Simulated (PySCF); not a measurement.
Molecule: SMILES Cc1pcpc([SiH3])p1, C4H7P3Si.

Bonds (- single, = double, # triple, : aromatic): C1-C2, C2:P3, P3:C4, C4:P5, P5:C6, C6-Si7, C6:P8, P8:C2. C1 carries H9, H10, H11; C4 carries H12; Si7 carries H13, H14, H15.

Frames of a GFN2-xTB Langevin trajectory at 300 K; GIAO PBE0/pcSseg-1 shieldings in PySCF 2.14.0 with density-fitted response routines, gas phase, non-relativistic; equivalent atoms averaged within each frame.

Chemical shifts δ = σref − σ; $^{13}$C (σref 186.93), $^{29}$Si (σref 349.16), $^{1}$H (σref 31.72) against TMS; $^{31}$P (σref 318.38) against H3PO4, all at this level. The references are static minima.

Problem. How do the shifts (ppm) fluctuate along the trajectory?

Solution. 
```tsv
time (fs)	C2	C6	C4	C1	P8	P5	P3	Si7	H12	H13/H14/H15
optimised geometry	210.2	197.3	187.3	32.3	281.4	280.6	261.2	-62.0	11.16	5.07
250	221.4	191.0	184.1	34.4	297.4	241.1	239.0	-56.5	10.84	5.58
425	194.9	191.2	190.3	31.7	277.7	281.6	268.8	-61.7	11.32	5.18
625	224.6	195.0	195.9	35.5	294.8	270.6	306.0	-54.4	11.86	5.26
800	232.6	200.4	177.7	28.4	312.4	266.5	308.4	-63.8	10.98	4.78
1000	201.2	199.1	185.5	38.6	299.2	281.2	225.7	-61.3	10.73	5.16
mean of frames	214.9	195.3	186.7	33.7	296.3	268.2	269.6	-59.5	11.14	5.19
standard deviation	16.1	4.3	6.8	3.9	12.4	16.5	37.7	3.9	0.46	0.29
```

5 frames give an uncertainty of the mean of about the standard deviation over 2.2 at best, since frames this close in time may not be independent; classical motion lacks zero-point vibration, and the reference would need the same averaging.

Run times: 6 timed runs behind this (PBE0/pcSseg-1 NMR shielding; inputs of 15 atoms) took 32 to 38 s of wall time each (median 33 s), on one thread of Intel Xeon Platinum 8488C (where recorded). Some hosts were shared with other jobs, which can slow a run.
